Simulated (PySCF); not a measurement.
**How exact exchange moves a shielding**

Molecule: `N#[C][GeH2][NH][SiH3]`, CH6GeN2Si.

Atoms are numbered as in `[N:1]#[C:2][GeH2:3][NH:4][SiH3:5]` (H(Xn): hydrogen on atom n).

GIAO shieldings (ppm, equivalent atoms averaged) in PySCF 2.14.0 with density-fitted response routines on the PBE0-D3(BJ)/def2-SVP geometry, basis pcSseg-2, gas phase, non-relativistic:

```csv
functional,exact exchange (%),σ(N1),σ(N4),σ(Ge3),σ(Si5)
BLYP,0,-92.4,242.3,1391.4,362.9
BP86,0,-90.1,248.8,1401.8,369.8
PBE,0,-91.2,249.5,1411.9,371.1
B3LYP,20,-97.6,250.6,1436.7,375.5
mPW1PW91,25,-98.0,257.8,1462.3,385.9
BHandHLYP,50,-103.5,260.1,1505.5,394.8
HF,100,-109.7,273.1,1617.6,430.9
```

(1) Fit each shielding as a line in the percentage of exact exchange.

(2) What does the line predict for PBE0 (25 %), and what does the run give?

Results:

(1) σ(N1) = -92.2 − 0.19 x (rms 1.4 ppm); σ(N4) = 247.3 + 0.26 x (rms 2.7 ppm); σ(Ge3) = 1401.0 + 2.15 x (rms 6.9 ppm); σ(Si5) = 367.1 + 0.62 x (rms 3.4 ppm). The functionals also differ in their semilocal parts, which the line can't hold; Hartree–Fock has no correlation at all.

(2) σ(N1): -97.0 predicted, -97.0 computed; σ(N4): 253.8 predicted, 258.7 computed; σ(Ge3): 1454.8 predicted, 1468.3 computed; σ(Si5): 382.6 predicted, 387.0 computed ppm.

Time and hardware: 8 timed runs behind this (inputs of 11 atoms) took 29 to 55 s of wall time each (median 44 s), on one thread of Arm Neoverse V1. Among them: HF/pcSseg-2 NMR shielding, 29 s; PBE0/pcSseg-2 NMR shielding, 44 s; PBE/pcSseg-2 NMR shielding, 53 s; BLYP/pcSseg-2 NMR shielding, 55 s. Each time covers all that its run computed. The hosts were shared with other jobs.
